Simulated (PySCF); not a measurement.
C3H5GeNO, SMILES [N]1[Ge@@H]([CH]=C)[O]C=1.

Geometry: PBE0-D3(BJ)/def2-SVP. The structure was generated by enumeration; whether it is a known compound was not checked. One conformer was computed; it need not be the lowest.

Level of theory: PBE0-D3(BJ)/def2-SVP (PySCF).

Frequencies are harmonic and unscaled.

```csv
mode,ν (cm⁻¹),IR (km/mol),moving atoms (share of kinetic energy)
1,85,0.2,"C 41 %, H 26 %, N 21 %, O 10 %"
2,118,1.5,"C 49 %, H 20 %, O 18 %, Ge 13 %"
3,168,0.9,"H 28 %, C 26 %, O 18 %, N 17 %, Ge 11 %"
4,303,0.3,"C 54 %, H 25 %, Ge 14 %"
5,431,25.0,"H 42 %, C 20 %, O 19 %, N 13 %"
6,479,26.3,"O 55 %, Ge 23 %, C 10 %"
7,521,38.9,"H 44 %, C 27 %, N 20 %"
8,541,37.1,"N 39 %, C 21 %, Ge 17 %, H 14 %, O 9 %"
9,602,23.6,"H 69 %, C 18 %, Ge 8 %"
10,634,15.5,"H 41 %, C 41 %, Ge 13 %"
11,743,137.7,H 88 %
12,923,20.9,"N 46 %, O 37 %, C 16 %"
13,999,4.0,"H 85 %, C 15 %"
14,1008,10.7,"H 63 %, C 33 %"
15,1012,10.3,"H 71 %, C 29 %"
16,1031,29.5,H 95 %
17,1174,148.5,"C 39 %, O 36 %, H 25 %"
18,1264,2.4,"H 72 %, C 28 %"
19,1301,6.9,"H 68 %, C 17 %, N 11 %"
20,1410,19.4,"H 85 %, C 15 %"
21,1636,130.1,"C 57 %, N 37 %"
22,1678,12.1,"C 85 %, H 14 %"
23,2175,123.5,H 99 %
24,3140,35.9,"H 91 %, C 9 %"
25,3147,5.6,H 95 %
26,3187,1.9,"H 91 %, C 9 %"
27,3250,0.7,"H 89 %, C 11 %"
```
